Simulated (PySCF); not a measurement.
Compound: C8H16GaN.
Cartesian coordinates in Å at the PBE0-D3(BJ)/def2-SVP level; atoms count from 1:
```
atom  x, y, z in Å
C1    -3.2678   -0.5903   -0.0042
C2    -3.0848    0.3619   -1.2061
C3    -1.8561    1.2122   -0.8347
N4    -1.1311    0.4063    0.1237
Ga5    0.6595    0.1056    0.1814
C6     2.1526    0.7672   -0.9408
C7     3.3468    0.3402   -0.0722
C8     3.0912   -1.0129    0.6190
C9     1.7620   -1.0111    1.3906
C10   -2.1412   -0.1963    0.9665
H11   -4.2605   -0.5019    0.4619
H12   -3.1492   -1.6375   -0.3200
H13   -2.8918   -0.2093   -2.1263
H14   -3.9713    0.9864   -1.3918
H15   -2.1917    2.1653   -0.3747
H16   -1.2299    1.4755   -1.7009
H17    2.1510    1.8432   -1.1684
H18    2.1579    0.2340   -1.9081
H19    3.5141    1.1022    0.7113
H20    4.2844    0.2923   -0.6526
H21    3.9463   -1.2683    1.2683
H22    3.0564   -1.7977   -0.1591
H23    1.3834   -2.0234    1.5956
H24    1.8729   -0.5080    2.3676
H25   -1.7399   -1.0472    1.5381
H26   -2.5280    0.5373    1.7049
```

Method used: PBE0-D3(BJ)/def2-SVP geometry optimisation, gas phase (PySCF 2.14.0).

Task: Which atoms are bound to Ga5, and at what distances?

Result: 3 atoms: N4 1.817 Å, C9 1.981 Å, C6 1.982 Å. The nearest atom not counted as bound is H18, at 2.57 Å (others tie with it).

Task: List the angles at Ga5.

Result: 
```csv
angle,degrees,distance of the outer atoms (Å)
N4–Ga5–C6,132.0,3.47
N4–Ga5–C9,131.4,3.46
C6–Ga5–C9,96.6,2.96
```

Task: What is the shape at Ga5?

Result: Planar: angles 132.0°, 131.4° and 96.6°, sum 360.0°, 0.00 Å off the plane of its three neighbours.

Task: What are the other bond lengths?

Result: C1–C2 1.544 Å; C3–N4, N4–C10 1.447 Å; C6–C7, C8–C9 1.537 Å; C7–C8 1.541 Å; C1–C10, C2–C3 1.539 Å. (A selection.)

Task: Give some angles away from the centre.

Result: C2–C1–C10 104.3°, C2–C3–N4 104.6°, C3–N4–Ga5 127.4°, C3–N4–C10 105.5°, Ga5–C6–C7 99.9°, C6–C7–C8 111.6°, C1–C10–N4 104.5°.

Task: What are the rotational constants (commonest isotopes, rigid rotor)?

Result: A = 2778, B = 557.4, C = 492.8 MHz: a near-prolate asymmetric top.

Point group: C1 (no symmetry element, even within 0.4 Å). Charge 0, singlet. No PBE0-D3(BJ)/def2-SVP frequencies stand behind this structure, so it isn't proved a minimum.

One conformer stands for the species.

Time and hardware: the PBE0-D3(BJ)/def2-SVP geometry optimisation behind this (26 atoms in its input) took 9.5 min (wall time) on one thread of Arm Neoverse V1, with a peak memory of 1.1 GiB. The host was shared with other jobs.
